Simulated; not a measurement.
Saddle point of CH4BCl2F, closed shell (CH₃BCl₂ ([CH3][B]([Cl])[Cl]) + HF → BCl₂F ([F][B]([Cl])[Cl]) + CH₄; bonds formed: B1–F6, C2–H5; bonds broken: B1–C2, H5–F6), PBE0-D4/def2-TZVP structure:

```xyz
9
angstrom
B -0.8247 0.0496 -0.1177
C 0.8968 0.0845 -0.0717
Cl -1.4373 -0.8655 -1.5156
Cl -1.5348 1.6449 0.2250
H 0.0920 -0.5871 0.8523
F -0.9751 -0.8621 1.1887
H 1.4466 -0.8294 -0.3130
H 1.3890 0.6578 0.7187
H 0.9476 0.7074 -0.9668
```

Energies are electronic, without zero-point energy. Barriers and step energies count from the start structure reached by relaxing down the imaginary mode; all methods use the PBE0-D4 structures, on which another method's saddle can fall below an end. Basis: def2-TZVPP, with def2-QZVPP for the basis limit; cores frozen in the correlated methods. B3LYP uses VWN-RPA correlation. Extrapolation: Hartree–Fock as exp(−7.88 √X), correlation as X^−2.97.

```tsv
method	barrier (kcal/mol)	step energy (kcal/mol)
SPW92	16.67	-23.88
PBE-D4	25.73	-25.72
BLYP-D4	31.26	-28.03
r2SCAN-D4	27.19	-28.33
B97M-V	31.82	-29.73
PBE0-D4	28.92	-26.03
B3LYP-D4	33.21	-28.26
r2SCAN0-D4	?	-27.90
BHLYP-D4	37.11	-29.10
CAM-B3LYP-D4	31.90	-28.82
wB97X-V	30.54	-27.82
wB97M-V	30.07	-27.75
B2PLYP	33.50	-28.57
PBE-QIDH	?	-26.63
RPA on PBE	?	-28.44
HF	49.18	-32.73
MP2	30.84	-26.80
CCSD	35.67	-28.18
CCSD(T)	33.07	-27.62
```

(1) Fill in the withheld barriers. (Judge from chemistry; the value comes from the calculation.)

No T1 diagnostic of these runs exceeds 0.011. The end structure is not quite a true minimum (one mode of 48i cm⁻¹).

Answers

(1) Computed: RPA on PBE 32.48; PBE-QIDH 30.81; r2SCAN0-D4 29.74 kcal/mol. Each is the energy of the saddle less that of the start structure, by the same method.

For comparison, the barrier by CCSD(T) at an estimated basis limit (MP2 extrapolated from triple and quadruple zeta, plus CCSD(T) − MP2 in triple zeta) is 33.41 kcal/mol.

Labels in which every atom is bracketed show which atoms are joined, not bond orders.

For scale, one of the runs: CCSD(T)/def2-TZVPP, 233 basis functions, launched by `dft run in.yaml --threads 4 --pin off --events-out ev --progress --plain --max-ram 9574MiB`. The run took 2.1 min on 4 CPU threads of an Arm Neoverse V1 (shared host), with 4.1 GiB of host memory at its peak.
